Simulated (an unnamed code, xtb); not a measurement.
One start, two levels: Al(Me)3 (intended: SMILES [CH3][Al]([CH3])[CH3]), every atom displaced at random, sigma 0.10 A.

```xyz
13

Al    -0.0506     0.1060    -0.0567
C      1.5011    -1.3348     0.3592
H      1.8293    -1.9204    -0.3451
H      0.8823    -2.3851     0.9048
H      2.2009    -1.0073     1.0926
C     -1.9251    -0.4100    -0.2808
H     -2.2228    -0.4806    -1.1960
H     -2.7032     0.2782     0.6297
H     -2.0702    -1.4593     0.1422
C      0.5383     1.7371    -0.1390
H     -0.4058     2.4912    -0.2564
H      0.9169     1.9698    -1.3469
H      1.5091     2.4152     0.4925
```
Charge 0, spin multiplicity 1.

With GFN2-xTB as run in xtb the first stationary point (minimum) lies 94.8 kcal/mol below the start; the intended bonds are there; point group C1, close to C3h.

**Question.** What does PBE0/def2-TZVP, restricted as run in the unnamed code give from the same start?

**Answer.** The same connectivity: the first stationary point (minimum) lies 104.9 kcal/mol below the start; the intended bonds are there; point group C1, again close to C3h. The methyl groups turn almost freely (lowest modes 26, 31 and 49 cm⁻¹), so their small twists, and with them the exact point group, depend on where the optimisation stops.
Bond lengths (Å): Al1–C2 1.960, Al1–C6 1.960, Al1–C10 1.960, C2–H3 1.097, C2–H4 1.095, C2–H5 1.093, C6–H7 1.095, C6–H8 1.097, C6–H9 1.093, C10–H11 1.093, C10–H12 1.096, C10–H13 1.096; angles (°): C2–Al1–C6 119.9, C2–Al1–C10 119.9, C6–Al1–C10 120.1, Al1–C2–H3 110.5, Al1–C2–H4 111.4, Al1–C2–H5 113.4, H3–C2–H4 105.9, H3–C2–H5 107.3, H4–C2–H5 107.9, Al1–C6–H7 111.6, Al1–C6–H8 110.3, Al1–C6–H9 113.4, H7–C6–H8 106.0, H7–C6–H9 108.0 (the first ones only).  Bonds are judged by distance (1.2 times the sum of covalent radii, 1.32 for bridging hydrogen, 1.5 where pieces are held stiffly; atoms across a flat four-ring of two O, N, S or halogen bridges, and doubly bridged s-block atoms, are not joined).
